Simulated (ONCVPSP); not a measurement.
## americium (Am): ONCV pseudisation with PBEsol, scalar-relativistic reference atom.

americium, optimised norm-conserving Vanderbilt (ONCV), made with ONCVPSP 4.0.1 (PBEsol, scalar-relativistic). Core [Xe] 4f14 5d10, reference 5f6 6s2 6p6 6d1 7s2. Waves: 6s+7s: rc 2.10 bohr, ncon 4, nbas 7, qcut 5 1/bohr, 2 projectors; 6p: rc 2.25 bohr, ncon 3, nbas 7, qcut 5.3 1/bohr, 2 projectors, debl 2 Ha; 6d: rc 2.75 bohr, ncon 5, nbas 9, qcut 4 1/bohr, 2 projectors, debl 2.2 Ha; 5f: rc 1.15 bohr, ncon 4, nbas 7, qcut 8.7 1/bohr, 1 projector. Local part: polynomial inside 0.90 bohr (lpopt 3, dvloc0 2 Ha). Core correction: polynomial model core, fcfact 0.25.

(1) Estimate the cutoffs (Ha) at which the residual kinetic energy of the hardest occupied pseudo-wave falls to 1 and 0.1 mHa per electron.

(2) Does the potential have ghost states?

(3) Which valence shell sets the plane-wave cutoff?

(4) Tests: 5f7 6s2 6p6 6d0 7s2; 5f7 6s2 6p6 6d0 7s1; 5f7 6s2 6p6 6d0 7s0; 5f7 6s2 6p6 6d1 7s1. Which has the largest error in its energy relative to the reference configuration, and how large is it?

## Answers

(1) 144 Ha and 165 Ha.

(2) Ghosts flagged at negative energy: s at -272.7 eV, p at -82.0 eV, f at -22347.1 eV; GHOST(+) flagged for d at 38.9 eV. A true bound ghost makes a file unfit for plane-wave use.

(3) 5f: 144 Ha for 1 mHa per electron, against 11 Ha for 6s.

(4) 5f7 6s2 6p6 6d0 7s0, with -80 meV (all-electron minus pseudo) on +15.58 eV.

Timing: the ONCVPSP run behind this took 7.7 s of wall time on one thread (processor not recorded).
